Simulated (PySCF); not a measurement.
The aim was a calculation of C$_{4}$H$_{4}$N$_{2}$, triplet, at a GFN2-xTB geometry (a higher spin typed on purpose: for a closed-shell molecule this is an excited state) with PBE0/6-31G in PySCF.

The PySCF input:
```python
from pyscf import gto, scf, dft

mol = gto.Mole()
mol.atom = '''
    C    -1.373185    0.082163   -0.001006
    C    -0.721406   -1.137429   -0.012564
    N     0.654013   -1.174912   -0.011100
    C     1.359368   -0.081336    0.000995
    N     0.789428    1.088545    0.012157
    C    -0.580649    1.215336    0.011611
    H    -2.449938    0.146589   -0.001794
    H    -1.226787   -2.086228   -0.022915
    H     2.437167   -0.145825    0.001785
    H    -0.969304    2.217628    0.021307
'''
mol.basis = '6-31g'
mol.charge = 0
mol.spin = 2
mol.verbose = 4
mol.build()

mf = dft.UKS(mol)
mf.xc = '25*HF + 0.75*PBE, PBE'
mf.kernel()
```

Output, abridged:

```
cycle= 8 E= -1321.1621129318  delta_E= -8.88  |g|= 4.29  |ddm|= 6.09
cycle= 9 E= -1316.69914523428  delta_E= 4.46  |g|= 4.05  |ddm|= 3.92
cycle= 10 E= -1316.49946531872  delta_E=  0.2  |g|= 3.67  |ddm|= 0.41
cycle= 11 E= -1319.46075368142  delta_E= -2.96  |g|= 4.01  |ddm|= 2.55
cycle= 12 E= -1317.85085251694  delta_E= 1.61  |g|= 2.43  |ddm|=  1.7
cycle= 13 E= -1317.4254816963  delta_E= 0.425  |g|= 0.813  |ddm|= 1.07
cycle= 14 E= -1317.4306270018  delta_E= -0.00515  |g|= 0.445  |ddm|= 0.369
cycle= 15 E= -1317.44767932  delta_E= -0.0171  |g|= 0.444  |ddm|= 0.135
cycle= 16 E= -1317.45399402866  delta_E= -0.00631  |g|= 0.413  |ddm|= 0.0844
cycle= 17 E= -1317.47262468667  delta_E= -0.0186  |g|= 0.274  |ddm|= 0.287
cycle= 18 E= -1317.50660243721  delta_E= -0.034  |g|= 0.254  |ddm|= 0.369
cycle= 19 E= -1317.50860088276  delta_E= -0.002  |g|= 0.251  |ddm|= 0.0295
cycle= 20 E= -1317.52120610855  delta_E= -0.0126  |g|= 0.173  |ddm|= 0.267
cycle= 21 E= -1317.52867013493  delta_E= -0.00746  |g|= 0.139  |ddm|= 0.162
cycle= 22 E= -1317.53410746178  delta_E= -0.00544  |g|= 0.133  |ddm|= 0.0975
cycle= 23 E= -1317.53520506811  delta_E= -0.0011  |g|= 0.133  |ddm|= 0.0193
cycle= 24 E= -1317.53115757315  delta_E= 0.00405  |g|= 0.126  |ddm|= 0.0787
cycle= 25 E= -1317.525680433  delta_E= 0.00548  |g|= 0.113  |ddm|= 0.156
cycle= 26 E= -1317.52304498947  delta_E= 0.00264  |g|= 0.104  |ddm|= 0.091
cycle= 27 E= -1317.52160201091  delta_E= 0.00144  |g|= 0.104  |ddm|= 0.0647
cycle= 28 E= -1317.52166259829  delta_E= -6.06e-05  |g|= 0.105  |ddm|= 0.0188
cycle= 29 E= -1317.52202261359  delta_E= -0.00036  |g|= 0.107  |ddm|= 0.0138
cycle= 30 E= -1317.5200852908  delta_E= 0.00194  |g|= 0.0978  |ddm|= 0.0495
cycle= 31 E= -1317.51893603032  delta_E= 0.00115  |g|= 0.0912  |ddm|= 0.038
cycle= 32 E= -1317.51341148775  delta_E= 0.00552  |g|= 0.0562  |ddm|= 0.246
cycle= 33 E= -1317.51203906287  delta_E= 0.00137  |g|= 0.0384  |ddm|= 0.141
cycle= 34 E= -1317.51207227871  delta_E= -3.32e-05  |g|= 0.0193  |ddm|= 0.0895
cycle= 35 E= -1317.51214806916  delta_E= -7.58e-05  |g|= 0.0166  |ddm|= 0.0226
cycle= 36 E= -1317.51217871156  delta_E= -3.06e-05  |g|= 0.0167  |ddm|= 0.0089
cycle= 37 E= -1317.5121995953  delta_E= -2.09e-05  |g|= 0.0177  |ddm|= 0.00591
cycle= 38 E= -1317.51217110896  delta_E= 2.85e-05  |g|= 0.0145  |ddm|= 0.015
cycle= 39 E= -1317.51224540073  delta_E= -7.43e-05  |g|= 0.00965  |ddm|= 0.03
cycle= 40 E= -1317.51227784578  delta_E= -3.24e-05  |g|= 0.0105  |ddm|= 0.0132
cycle= 41 E= -1317.5122631129  delta_E= 1.47e-05  |g|= 0.00911  |ddm|= 0.0115
cycle= 42 E= -1317.5122628306  delta_E= 2.82e-07  |g|= 0.00924  |ddm|= 0.00667
cycle= 43 E= -1317.51226561994  delta_E= -2.79e-06  |g|= 0.00842  |ddm|= 0.004
cycle= 44 E= -1317.51227132693  delta_E= -5.71e-06  |g|= 0.00719  |ddm|= 0.0057
cycle= 45 E= -1317.51227998964  delta_E= -8.66e-06  |g|= 0.00363  |ddm|= 0.0125
cycle= 46 E= -1317.51228270014  delta_E= -2.71e-06  |g|= 0.00331  |ddm|= 0.00324
cycle= 47 E= -1317.51228261927  delta_E= 8.09e-08  |g|= 0.0034  |ddm|= 0.0012
cycle= 48 E= -1317.51228399291  delta_E= -1.37e-06  |g|= 0.0033  |ddm|= 0.00418
cycle= 49 E= -1317.51228350646  delta_E= 4.86e-07  |g|= 0.00321  |ddm|= 0.000716
cycle= 50 E= -1317.51228451723  delta_E= -1.01e-06  |g|= 0.00234  |ddm|= 0.00454
SCF not converged.
SCF energy = -1317.51228451723 after 50 cycles  <S^2> = 3.2206323  2S+1 = 3.7259266
```

**Question.** Diagnose this run.

**Answer.** Exact exchange was typed in per cent. The run doesn't converge: `SCF not converged.`. Mend: '0.25*HF + 0.75*PBE, PBE'.
```diff
 mf = dft.UKS(mol)
-mf.xc = '25*HF + 0.75*PBE, PBE'
+mf.xc = 'pbe0'
 mf.kernel()
```
The mended run converges to -263.79825 Eh.
